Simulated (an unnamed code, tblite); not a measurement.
Isomers of Si3C5 (singlet), found by a short tight-binding search and relaxed with PBE-D4/def2-SVP in the unnamed code.

The xTB rows come from tblite. LC-ωPBE has ω = 0.4 bohr⁻¹. Correlated methods freeze 20 core orbitals.

B: At CCSD(T)/def2-SVP T1 of the charge 0 singlet is large (up to 0.030), so the single-reference result is doubtful.

Other spin states were run for one of them alone.

A:

```xyz
8

Si   -2.518   -0.190    0.604
Si    0.595   -0.998    2.322
Si    1.494    0.923   -2.274
C    -0.569   -0.351    0.866
C    -1.108    0.196   -0.395
C     1.206    0.216   -0.586
C     0.001    0.529   -1.250
C     0.900   -0.325    0.713
```

B:

```xyz
8

Si   -1.889    1.182   -1.666
Si   -0.456   -1.553    2.294
Si    1.838    0.817   -1.264
C    -0.695   -0.549    0.831
C     1.575   -0.180    0.208
C    -1.020    0.230   -0.300
C    -0.122    0.804   -1.174
C     0.770   -0.750    1.072
```

Q: Estimate which lies lowest at each level, and how far above it the others are (kcal/mol).

A: 
| level | A | B |
| --- | --- | --- |
| GFN1-xTB | 0.0 | 7.1 |
| GFN2-xTB | 0.3 | 0.0 |
| HF/def2-SVP | 0.0 | 7.2 |
| LDA (SPW92)/def2-TZVP | 0.0 | 8.8 |
| PBE-D4/def2-TZVP | 0.0 | 4.4 |
| r2SCAN-D4/def2-TZVP | 0.0 | 4.0 |
| PBE0-D4/def2-TZVP | 0.0 | 8.9 |
| LC-ωPBE/def2-TZVP | 0.0 | 16.3 |
| MP2/def2-SVP | 0.0 | 15.1 |
| CCSD/def2-SVP | 0.0 | 9.1 |
| CCSD(T)/def2-SVP | 0.0 | 6.9 |
Point groups (tolerance 0.1 Å): A C2v, B Cs. Lower isomers may exist.

Run times (inputs of 8 atoms; wall time) on Arm Neoverse V1: CCSD(T)/def2-SVP single point in the unnamed code (2 runs), 8.5 to 9.5 s each on 4 threads. Each time covers all that its run computed. The hosts were shared, so the times are rough. The unnamed code was a development build.
